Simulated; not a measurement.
Fr I, 87 electrons, occupied as [Rn] 7p1 (not the ground configuration).

All-electron calculation, Dirac Kohn-Sham, PBE, spin-unpolarised, spherical densities, finite nucleus; open shells fill j = l - 1/2 first; Fermi nuclear charge, rms radius 5.6951 fm. Program: a radial shooting solver on a logarithmic mesh with Libxc functionals.

Energy parts (Ry):
| part | energy |
|---|---|
| total | -48636.6741 |
| kinetic | 57900.2530 |
| electron-nucleus | -124105.3021 |
| Hartree | 18433.9981 |
| exchange-correlation | -865.6231 |

Orbitals (lengths in bohr, moments of r in powers of bohr):
orbital,occ.,eigenvalue (Ry),<r>,<r^2>,<1/r>,small-component weight
1s1/2,2,-7430.849,0.01481,0.0003058,111.3,1.12e-01
2s1/2,2,-1358.203,0.06149,0.004546,27.82,2.61e-02
2p1/2,2,-1308.120,0.05011,0.003165,27.79,2.62e-02
2p3/2,4,-1094.331,0.05967,0.004337,21.36,2.26e-02
3s1/2,2,-335.0313,0.1599,0.02940,10.17,8.87e-03
3p1/2,2,-312.1068,0.1506,0.02654,10.09,8.83e-03
3p3/2,4,-263.5980,0.1679,0.03276,8.398,7.78e-03
3d3/2,4,-226.2246,0.1453,0.02477,8.300,7.67e-03
3d5/2,6,-216.1146,0.1505,0.02644,7.941,7.40e-03
4s1/2,2,-81.09637,0.3501,0.1385,4.345,3.14e-03
4p1/2,2,-70.91531,0.3495,0.1392,4.237,3.04e-03
4p3/2,4,-58.64463,0.3849,0.1684,3.654,2.64e-03
4d3/2,4,-42.13186,0.3850,0.1710,3.467,2.43e-03
4d5/2,6,-39.84839,0.3960,0.1807,3.341,2.33e-03
4f5/2,6,-18.26398,0.3944,0.1839,3.043,1.98e-03
4f7/2,8,-17.70401,0.4001,0.1891,2.996,1.94e-03
5s1/2,2,-16.29563,0.7509,0.6307,1.873,9.31e-04
5p1/2,2,-12.55332,0.7893,0.7004,1.758,8.42e-04
5p3/2,4,-9.92559,0.8719,0.8544,1.545,7.10e-04
5d3/2,4,-4.51476,1.017,1.180,1.300,5.23e-04
5d5/2,6,-4.14998,1.049,1.259,1.254,4.94e-04
6s1/2,2,-2.16262,1.766,3.499,0.7417,1.91e-04
6p1/2,2,-1.23058,2.049,4.751,0.6326,1.40e-04
6p3/2,4,-0.89360,2.335,6.188,0.5468,1.07e-04
7p1/2,1,-0.09702,7.485,63.48,0.1627,8.21e-06
7p3/2,0,-0.08110,8.256,76.72,0.1461,6.68e-06

The highest occupied level is 7p1/2 at -1.320 eV. Summed over all electrons, <r^2> = 129.2 bohr^2, which gives a Langevin (diamagnetic) susceptibility term of -102 x 10^-6 cm^3/mol.

Run time: the run behind this took 0.14 s (wall time) on one thread (processor not recorded).
